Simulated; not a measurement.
Program: an electronic-structure code.

The input (input.yaml):

```yaml
crystal:
  periodic: [false, false, false]
  atoms:
    - { symbol: Al, position_ang: [0.063713, -0.329943, -0.000797] }
    - { symbol: H, position_ang: [0.004596, -0.834199, 1.488136] }
    - { symbol: C, position_ang: [1.704319, -0.050167, -1.027447] }
    - { symbol: H, position_ang: [2.003512, -0.980654, -1.522517] }
    - { symbol: H, position_ang: [1.575269, 0.699854, -1.812409] }
    - { symbol: H, position_ang: [2.538156, 0.25939, -0.391196] }
    - { symbol: Cl, position_ang: [-1.801902, -0.287213, -1.023007] }
    - { symbol: Br, position_ang: [0.044316, 2.681424, 1.160641] }
    - { symbol: H, position_ang: [0.213713, -0.229943, -0.000797] }
basis:
  gaussian: { orbitals: def2-SVP }
hamiltonian:
  xc: hf
neb:
  order_check: false
  images: 9
  f_tol: 0.03
  max_iterations: 8
  final_atoms:
    - { symbol: Al, position_ang: [-0.07739644, 0.92150825, -0.6131229] }
    - { symbol: H, position_ang: [-0.27114572, -0.46738565, 2.21602559] }
    - { symbol: C, position_ang: [1.66635468, 0.13006666, -0.94110216] }
    - { symbol: H, position_ang: [1.65583554, -0.94874636, -0.76859128] }
    - { symbol: H, position_ang: [1.96155677, 0.29209078, -1.98308756] }
    - { symbol: H, position_ang: [2.43876882, 0.5772376, -0.31125292] }
    - { symbol: Cl, position_ang: [-1.8513065, -0.16524378, -0.93310024] }
    - { symbol: Br, position_ang: [-0.30263075, 3.07154932, 0.04618981] }
    - { symbol: H, position_ang: [0.16946459, 0.09302317, 2.44194465] }
  initial_path: idpp
```

Launched with:

```bash
$ dft run input.yaml --threads 2 --pin off --max-ram 3072MiB --backend cpu --events-out ev --progress --plain --runs-dir out
```

Q: What happens when this is run, and what is wrong with the input?

A: The last atom was typed 0.18 Å from the first. The program accepted the input, but its numbers aren't properties of this system. The run was cut off at its time limit.

```
WARN: NEB end point (image 0): max|allowed force component| = 3.464e3 eV/Å (the criterion of neb.relax_end_points is 1.000e-2). That is over neb.f_tol: it is no minimum, so the barrier can be far off. Relax it first
NEB end point (image 10): max|allowed force component| = 1.703e-2 eV/Å (the criterion of neb.relax_end_points is 1.000e-2)
NEB iter   1: max|band force component| = 9.094e1 eV/Å  barrier→ = 0.0000 eV  barrier← = 426.1692 eV  Δτ_max = 0.2000 Å  (380 SCF iters)
NEB iter   2: max|band force component| = 2.395e2 eV/Å  barrier→ = 0.0000 eV  barrier← = 426.1692 eV  Δτ_max = 0.1047 Å  (289 SCF iters)
NEB iter   3: max|band force component| = 3.683e1 eV/Å  barrier→ = 0.0000 eV  barrier← = 426.1692 eV  Δτ_max = 0.2000 Å  (283 SCF iters)
NEB iter   4: max|band force component| = 5.692e1 eV/Å  barrier→ = 0.0000 eV  barrier← = 426.1692 eV  Δτ_max = 0.1037 Å  (280 SCF iters)
NEB iter   5: max|band force component| = 4.243e1 eV/Å  barrier→ = 0.0000 eV  barrier← = 426.1692 eV  Δτ_max = 0.1021 Å  (289 SCF iters)
NEB iter   6: max|band force component| = 3.577e1 eV/Å  barrier→ = 0.0000 eV  barrier← = 426.1692 eV  Δτ_max = 0.1007 Å  (275 SCF iters)
Error: SIGTERM received: run cancelled behind 506 evaluations of the mean field
```

Time and hardware: the run behind this (9 atoms in its input) was stopped at its time limit after 90 s of wall time on 2 threads of Arm Neoverse V1, with a peak memory of 0.24 GiB. The host was shared, so the time is rough. The program was a development build.
